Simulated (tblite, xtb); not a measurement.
C4H11O2Si, charge +1, singlet, at a GFN2-xTB geometry (a state made from the parent by changing its charge). Base run: GFN1-xTB run with xtb.

Here is a job for xtb.
```
$ xtb mol.xyz --gfn 1 --chrg 1 --json

# file mol.xyz
18

C     -3.19521587    -0.60494628     0.66466912
C     -2.26550073     0.58717665     0.62155420
O     -0.93304060     0.22648913     0.25259451
Si     0.06421976    -0.90132137    -0.14547368
O      1.55503957    -0.61838436    -0.46308769
C      2.64157118     0.29690066    -0.59229645
C      2.24103165     1.71853215    -0.26381284
H     -4.18921484    -0.27219924     0.94951806
H     -3.25926711    -1.07943908    -0.31181953
H     -2.85456317    -1.33328479     1.39696161
H     -2.59858480     1.32259863    -0.11537992
H     -2.19279279     1.06831552     1.60037203
H     -0.17673049    -2.30491481    -0.28565975
H      2.99203041     0.21099676    -1.62427346
H      3.42358176    -0.06176726     0.08221631
H      3.10439330     2.36799559    -0.37555775
H      1.45964718     2.06115765    -0.93754495
H      1.88511500     1.78822288     0.76105998
```

Programs used: tblite, xtb; a row that names a program was run with it.

The base run was repeated with changes; each row names its change, and settings that it needs were set with it.

```
change                                                         ΔE vs base (mEh)  HOMO-LUMO gap (eV)  G_solv (kcal/mol)  SCF cycles
-------------------------------------------------------------  ----------------  ------------------  -----------------  ----------
base                                                                      0.000                4.88                  -          11
etemp = 5000                                                             -0.385                4.93                  -          11
acc = 30                                                                  0.000                4.88                  -           9
alpb = acetone                                                              ___                 ___                ___          11
alpb = acetonitrile                                                         ___                 ___                ___          11
gbsa = toluene                                                          -63.598                5.08             -40.06          11
program = tblite; method = gfn1; option = --spin-polarized                0.000                   -                  -           -
program = tblite; method = gfn1; option = (--efield, 0,0,0.1)             0.012                   -                  -           -
program = tblite; method = gfn1                                           0.000                   -                  -           -
```

Task: Complete the blanks.

Result: 
- alpb = acetone, ΔE vs base (mEh): -66.121
- alpb = acetone, HOMO-LUMO gap (eV): 5.02
- alpb = acetone, G_solv (kcal/mol): -41.89
- alpb = acetonitrile, ΔE vs base (mEh): -74.876
- alpb = acetonitrile, HOMO-LUMO gap (eV): 5.04
- alpb = acetonitrile, G_solv (kcal/mol): -47.11

ALPB and GBSA are two models with their own fitted parameters for each solvent, which aren't always the measured dielectric constant.
